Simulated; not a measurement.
`B[SiH](F)Cl` + NH₃ → `B[SiH](N)Cl` + H–F at 298.15 K and 1 bar (ligand exchange at the Si–F bond).

Calculated with an electronic-structure code (gas phase, PBE0-D4/def2-TZVP geometries, no zero-point term in ΔE). CBS: MP2 limit from def2 TZ/QZ plus the TZ coupled-cluster correction, frozen cores. This one scheme is used for every species. One conformer a species, not always the lowest. Close contacts that the SMILES don't draw, and that count in the energies: Cl···B 2.18 Å in `B[SiH](N)Cl`.

```
      species  CCSD(T)/CBS energy (Eh)  H − E (kJ/mol)  S (J/(mol·K))
`B[SiH](F)Cl`               -875.32432           106.0          323.0
          NH₃                -56.50880           100.5          192.4
`B[SiH](N)Cl`               -831.40661           171.6          325.5
          H–F               -100.39570            33.5          173.6
```

H − E and S are ideal-gas, rigid-rotor, harmonic terms from PBE0-D4/def2-TZVP, for one conformer and one mirror image of each species. 1 Eh = 2625.50 kJ/mol, R = 8.31446 J/(mol·K).

Task: By hand: ΔE, ΔH, ΔS and ΔG.

Result: ΔE = (-831.40661) + (-100.39570) − (-875.32432) − (-56.50880) = 0.03081 Eh = 80.9 kJ/mol. Δ(H − E) = 171.6 + 33.5 − 106.0 − 100.5 = -1.4, so ΔH = 79.5 kJ/mol. ΔS = 325.5 + 173.6 − 323.0 − 192.4 = -16.3 J/(mol·K). ΔG = 79.5 − 298.15 × (-16.3)/1000 = 84.4 kJ/mol.

Task: By hand: the equilibrium constant, and the temperature at which ΔG would vanish if ΔH and ΔS stayed fixed.

Result: log₁₀ K = −ΔG/(RT ln 10) = -14.8. ΔH and −TΔS have one sign here, so there is no such temperature.

ΔH outweighs TΔS. A doubt of 5 kJ/mol in ΔE shifts log₁₀ K by 0.9 here. Other conformers and mirror images would add mixing entropy, several J/(mol·K) or more a flexible species. These are equilibria of isolated gas molecules and say nothing of rates. Largest T1 diagnostic: 0.012 (customary marks: 0.02 for closed shells, 0.045 for open ones).

Wall times of runs on species here (2 to 9 atoms): PBE0-D4/def2-TZVP relaxation (4 runs), 0.76 to 37 s each; PBE0-D4/def2-TZVP vibrational analysis (4 runs), 1.2 to 88 s each. They ran on 2 threads of various AMD EPYC and Arm Neoverse processors (where recorded). Some hosts were shared, and the program was a development build.
